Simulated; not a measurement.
`BO[SiH](C)F` + H₂ → `C[SiH2]F` + `BO`  (hydrogenolysis of the Si–O bond)

Program: an electronic-structure code. Geometries: PBE0-D4/def2-TZVP. ΔE: electronic, gas phase. CCSD(T)/CBS is the MP2 limit (def2-TZVPP, def2-QZVPP) plus CCSD(T) − MP2 in def2-TZVPP, frozen cores. This one scheme is used for every species. DFT in def2-TZVPP. B3LYP here is the variant with VWN-RPA as its local correlation; programs differ in this. One conformer a species, not always the lowest.

(1) Is it downhill or uphill in electronic energy at CCSD(T)/CBS, and by how much? (An estimate is asked.)

(2) What do these levels give: r2SCAN-D4, B3LYP-D4, ωB97M-V, r2SCAN, B3LYP, HF/def2-TZVPP, SCS-MP2/def2-TZVPP, HF/def2-QZVPP, SCS-MP2/def2-QZVPP, HF/CBS(def2), MP2/CBS(def2), CCSD/CBS(def2)? (Estimate.)

Largest T1 diagnostic among the species: 0.014.

## Answers

(1) The program gave: Uphill: ΔE = +0.94 eV.

(2) The program gave: r2SCAN-D4 0.95, B3LYP-D4 0.93, ωB97M-V 0.92, r2SCAN 0.93, B3LYP 0.83, HF/def2-TZVPP 0.87, SCS-MP2/def2-TZVPP 0.93, HF/def2-QZVPP 0.89, SCS-MP2/def2-QZVPP 0.95, HF/CBS(def2) 0.89, MP2/CBS(def2) 0.99, CCSD/CBS(def2) 0.92 eV.

In def2-TZVPP, CCSD(T) changes the Hartree–Fock value by +0.04 eV (the triples alone add +0.02 eV) and MP2 changes it by +0.10 eV. The D4 term adds +0.10 eV with B3LYP and +0.05 eV with PBE0; it sums over pairs of atoms, weighted by their polarisabilities, and B3LYP, whose exchange is more repulsive, gets the larger term.

Wall-clock times of runs on species here (2 to 11 atoms): PBE0-D4/def2-TZVPP single point (4 runs), 0.05 to 2.4 s each on 2 to 4 threads; CCSD(T)/def2-QZVPP single point (2 runs), 0.15 to 37 s each on 2 threads. They ran on AMD EPYC 7R13 or Arm Neoverse V2 (where recorded). Some hosts were shared, and the program was a development build.
